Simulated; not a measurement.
An input meant for the cluster Pt₃H₂⁺ (charge 1, doublet).

```yaml
crystal:
  periodic: [false, false, false]
  atoms:
    - {symbol: Pt, position_ang: [-0.728328, -1.062161, -0.319399]}
    - {symbol: Pt, position_ang: [-0.052163, 0.962441, 1.064708]}
    - {symbol: Pt, position_ang: [1.232146, 0.079467, -0.934803]}
    - {symbol: H, position_ang: [-0.713254, 1.768988, 0.009307]}
    - {symbol: H, position_ang: [0.062393, -1.894444, 0.603118]}
basis:
  gaussian: {orbitals: def2-TZVP}
total_charge: 1
magnetization: {spin_polarized: true, initial_magnetization: 1}
hamiltonian: {xc: {name: B97M-V}}
relax: {f_tol: 0.001, max_steps: 2}
output: {forces: true}
```

```sh
$ dft run in.yaml --threads 2 --pin off --events-out ev --progress --plain --max-ram 4352MiB
```

It prints (some lines left out):

```
Functional definition: B97M-V
  name "B97M-V"
  cite "Mardirossian & Head-Gordon, J. Chem. Phys. 142, 074111 (2015) doi:10.1063/1.4907719"
  cite "Becke, J. Chem. Phys. 107, 8554 (1997) doi:10.1063/1.475007"
  cite "Vydrov & Van Voorhis, J. Chem. Phys. 133, 244103 (2010) doi:10.1063/1.3521275"
  # Of w^i u^j: cxij and so on, Table III.
  parameter cx00 = 1.000
  parameter cx01 = 1.308
  parameter cx02 = 1.901
  parameter cx10 = 0.416
  parameter cx11 = 3.070
  parameter css00 = 1.000
  parameter css02 = -1.855
  parameter css10 = -5.668
  parameter css32 = -20.497
  parameter css42 = -20.364
  parameter cos00 = 1.000
  parameter cos01 = 1.573
  parameter cos03 = -6.298
  parameter cos10 = 2.535
  parameter cos32 = -6.427
  parameter b = 6.0
  parameter c = 0.01
  gx(w, u) = cx00 + cx01*u + cx02*u^2 + (cx10 + cx11*u)*w
  gss(w, u) = css00 + css02*u^2 + css10*w + (css32*w^3 + css42*w^4)*u^2
  gos(w, u) = cos00 + cos01*u + cos03*u^3 + cos10*w + cos32*w^3*u^2
  exchange = spin_sum(e_x_unif_s*gx(b97_w, b97_u_x))
  correlation = spin_sum(e_c_pw_mod_same_spin*gss(b97_w, b97_u_same))
      + integral(e_c_pw_mod_opposite_spin*gos(b97_w_opposite, b97_u_opposite)) + vv10(b, c)
1276 factors; their error is unknown
[...]
mean field evaluation 2: about -9383.6811 eV, gradient 2.4e2 eV
mean field evaluation 4: about -9764.3811 eV, gradient 1.9e1 eV
mean field evaluation 8: about -9766.1198 eV, gradient 8.7e-1 eV
mean field evaluation 16: about -9766.0908 eV, gradient 2.2e-2 eV
mean field evaluation 32: about -9766.0908 eV, gradient 1.0e-4 eV
mean field evaluation 64: about -9765.3627 eV, gradient 7.9e0 eV
mean field evaluation 96: about -9764.8490 eV, gradient 2.9e0 eV
mean field -9766.09082678 eV, -358.8972181901 hartree, gradient 2.1e-6 eV, S^2 0.767370; 10 other end points of the search recorded, 0 dependent functions left out
the calculation of the forces begins
reference -9766.09089122 eV, -358.8972205581 hartree; 28, 27 occupied and 104, 105 virtual orbitals, 1276 factors
relax step   1: F+E_penalty+E_count = -9766.09082678 eV  Δ(F+E_penalty+E_count) = +0.000e0 eV  max|allowed force component| = 2.817e0 eV/Å  Δτ_max = 0.0000 Å  (338 SCF iters, accepted)
these checks for a lower state are left out or cut short: starts, cluster_reference, orbital_swaps, neighbouring_geometries, increment
1276 factors; their error is unknown
mean field evaluation 128: about -9766.3447 eV, gradient 1.8e-2 eV
mean field -9766.34467529 eV, -358.9065469509 hartree, gradient 7.9e-6 eV, S^2 0.780437; 0 other end points of the search recorded, 0 dependent functions left out
the calculation of the forces begins
reference -9766.34474080 eV, -358.9065493583 hartree; 28, 27 occupied and 104, 105 virtual orbitals, 1276 factors
relax step   2: F+E_penalty+E_count = -9766.34467529 eV  Δ(F+E_penalty+E_count) = -2.538e-1 eV  max|allowed force component| = 6.394e-1 eV/Å  Δτ_max = 0.1949 Å  (70 SCF iters, accepted)
Error: geometry relaxation did not converge after 2 steps: max|allowed force component| = 6.39e-1 eV/Å (threshold 1.0e-3). Raise `relax.max_steps` over both its present limit and 2, loosen `relax.f_tol`, or start from a geometry closer to equilibrium. Where this run's directory can be resumed (`checkpoint.write`), a resume goes on for up to `relax.max_steps` more
```

In this input the relaxation is allowed too few steps for its threshold. The SCF steps converged, but the relaxation ran out of steps.

Cost: the run behind this (5 atoms in its input) lasted 43 s of wall time on 2 threads of Intel Xeon 6975P-C. The host was shared, so the time is rough. The program was a development build.
